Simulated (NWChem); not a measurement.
InNH₄F₂; SMILES of its parts N.[F][InH][F]

```xyz
8

In    -0.3265    -0.2688     0.0000
H     -1.0839    -1.7947     0.0000
F     -0.2055     0.8976     1.5952
F     -0.2055     0.8976    -1.5952
N      1.9804    -0.1551     0.0000
H      2.1497     0.4209    -0.8274
H      2.6214    -0.9462     0.0000
H      2.1497     0.4209     0.8274
```
Atoms are numbered in this order, from 1.

Results from NWChem. Coordinates come from a PBE0/def2-SVP optimisation. def2 effective core potentials on In; no spin-orbit coupling. Level r2SCAN/def2-SVP: energy and gradient on several grids; changes count from the extra-fine grid, which is no exact limit either.

Question: Which is the coarsest grid (medium; fine; coarse; xcoarse; xfine) from which on the energy stays within 50 μHa and each gradient component within 100 μHa/bohr of xfine?

Answer: fine.
```
grid     size of the energy change (μHa)  largest change of a gradient component (μHa/bohr)  time, medium = 1 (rough)
-------  -------------------------------  -------------------------------------------------  ------------------------
xcoarse                             9000                                              20000                   about 1
coarse                               700                                               2000                   about 1
medium                                70                                                300                   about 1
fine                                  20                                                 50                   about 1
xfine                               < 10                                               < 30                         2
```
